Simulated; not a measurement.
Results at the PBE0-D4/def2-TZVP geometry: LUMO energy (PBE/def2-TZVPP) -0.14 eV; HOMO–LUMO gap (PBE/def2-TZVPP) 7.00 eV; size of the dipole moment (PBE/def2-TZVPP) 2.65 D.

Problem. Which molecule gave them?
A. `C=[C]([SiH3])[InH2]`
B. `CB(C)C=O`
C. `C[SiH2][AlH][CH2]O`
D. `F[Si]1(Cl)CCO1`

Solution. D. The others give `C[SiH2][AlH][CH2]O`: -2.35, 3.53, 2.04; `C=[C]([SiH3])[InH2]`: -2.69, 3.50, 0.72; `CB(C)C=O`: -2.12, 3.11, 2.71.

Wall-clock times of runs on species here: PBE0-D4/def2-TZVP vibrational analysis (2 runs), 2.3 to 4.7 min each. They ran on 4 threads of Arm Neoverse V2 or Intel Xeon at 2.5 GHz. Shared hosts; development build.
